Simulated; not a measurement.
Saddle point of CH7AlOS, closed shell (CH₅AlO ([CH3][O][AlH2]) + H₂S → AlH₃S ([AlH2][SH]) + CH₄O ([CH3][OH]) (still joined by a long Al–O bond); bonds formed: O2–H6; dative contacts that become bonds: Al1–S7; bonds broken: H6–S7; bonds weakened to dative contacts: Al1–O2), PBE0-D4/def2-TZVP structure:

Al1  (-0.172, 1.042, 0.867)
O2  (-0.254, -0.165, -0.467)
C3  (-0.836, -1.446, -0.494)
H4  (-0.801, 2.456, 0.530)
H5  (-0.224, 0.366, 2.303)
H6  (1.145, 0.113, -0.503)
S7  (2.162, 1.033, 0.114)
H8  (-0.466, -1.997, -1.362)
H9  (-1.924, -1.368, -0.582)
H10  (-0.602, -2.018, 0.411)
H11  (1.973, 1.982, -0.817)
(Å)

Energies are electronic, without zero-point energy. Barriers and step energies count from the start structure reached by relaxing down the imaginary mode; all methods use the PBE0-D4 structures, on which another method's saddle can fall below an end. Computed with an electronic-structure code (basis: def2-TZVPP, with def2-QZVPP for the basis limit); correlated methods freeze the cores. B3LYP uses VWN-RPA correlation. Extrapolation: Hartree–Fock as exp(−7.88 √X), correlation as X^−2.97.

```
      method  barrier (kJ/mol)  step energy (kJ/mol)
       SPW92              -7.0                 -41.6
      PBE-D4              10.3                 -35.2
     BLYP-D4              21.5                 -26.7
   r2SCAN-D4                 ?                 -37.1
      B97M-V              29.1                 -36.5
     PBE0-D4              19.5                 -40.1
    B3LYP-D4              27.9                 -31.4
  r2SCAN0-D4                 ?                 -40.7
    BHLYP-D4              39.5                 -36.3
CAM-B3LYP-D4              30.4                 -33.1
     wB97X-V                 ?                 -36.7
     wB97M-V              30.8                 -38.1
      B2PLYP              29.1                 -34.1
    PBE-QIDH              25.1                 -42.2
  RPA on PBE              32.8                 -31.4
          HF              67.9                 -38.5
         MP2              24.7                 -38.6
        CCSD              38.9                 -37.1
     CCSD(T)              31.6                 -37.5
```

**Question.** Fill in the withheld barriers. (To be estimated.)

**Answer.** Computed: r2SCAN0-D4 23.5; r2SCAN-D4 16.5; wB97X-V 31.4 kJ/mol. Each is the energy of the saddle less that of the start structure, by the same method.

For comparison, the barrier by CCSD(T) at an estimated basis limit (MP2 extrapolated from triple and quadruple zeta, plus CCSD(T) − MP2 in triple zeta) is 29.7 kJ/mol.

The T1 diagnostic stays at or below 0.012.

Labels in which every atom is bracketed show which atoms are joined, not bond orders.

For scale, one of the runs: CCSD(T)/def2-TZVPP, 244 basis functions (an equivalent command: `dft run in.yaml --threads 4`). The run took 26 s on 4 CPU threads (shared host), with 5 GiB of host memory at its peak.
